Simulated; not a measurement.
The numbers below are computed, except where a source is named.
Neutral curium, configuration [Rn] 5f7 6d2 7s1 (not the ground configuration). Level of theory: scalar-relativistic Kohn-Sham, PBE, spin-polarised, spherical densities, finite nucleus; open shells are filled with parallel spins first (spin-orbit coupling, left out, can overturn this in heavy ions); Fermi nuclear charge, rms radius 5.8153 fm (a radial shooting solver on a logarithmic mesh with Libxc functionals).

Normalised radial functions P(r) = r R(r), r in bohr:

r	6p up	6p down	5f down
0.0009955	0.0026	0.0025	0.0000
0.001371	0.0043	0.0042	0.0000
0.001888	0.0071	0.0069	0.0000
0.0026	0.0116	0.0114	0.0000
0.003581	0.0190	0.0185	0.0000
0.004931	0.0306	0.0298	0.0000
0.006791	0.0482	0.0471	0.0000
0.009352	0.0735	0.0718	0.0001
0.01288	0.1067	0.1042	0.0004
0.01774	0.1433	0.1399	0.0013
0.02442	0.1696	0.1656	0.0038
0.03363	0.1598	0.1560	0.0108
0.04632	0.0831	0.0811	0.0288
0.06379	-0.0646	-0.0631	0.0705
0.08714	-0.2082	-0.2034	0.1506
0.12	-0.2055	-0.2007	0.2822
0.1653	0.0355	0.0348	0.4306
0.2276	0.3070	0.2998	0.4888
0.3134	0.2059	0.2007	0.3157
0.4316	-0.2651	-0.2595	-0.1218
0.5944	-0.4742	-0.4617	-0.6382
0.8186	0.0034	0.0067	-0.9362
1.127	0.6901	0.6774	-0.8958
1.552	0.9088	0.9020	-0.6542
2.138	0.6338	0.6422	-0.3869
2.944	0.2712	0.2843	-0.1933
4.054	0.0698	0.0773	-0.0821
5.583	0.0095	0.0111	-0.0273
7.689	0.0006	0.0007	-0.0069
10.59	0.0000	0.0000	-0.0013

6p up: eigenvalue -26.017 eV, 4 radial nodes at r = 0.0562, 0.159, 0.365, 0.817 bohr, <r> = 1.68 bohr, 90 % of the charge inside 2.44 bohr. 6p down: eigenvalue -22.571 eV, 4 radial nodes at r = 0.0562, 0.159, 0.364, 0.816 bohr, <r> = 1.71 bohr, 90 % of the charge inside 2.48 bohr. 5f down (empty): eigenvalue -2.822 eV, 1 radial node at r = 0.400 bohr, <r> = 1.27 bohr, 90 % of the charge inside 2.07 bohr.

Run time: the run behind this took 0.37 s on one thread (processor not recorded).
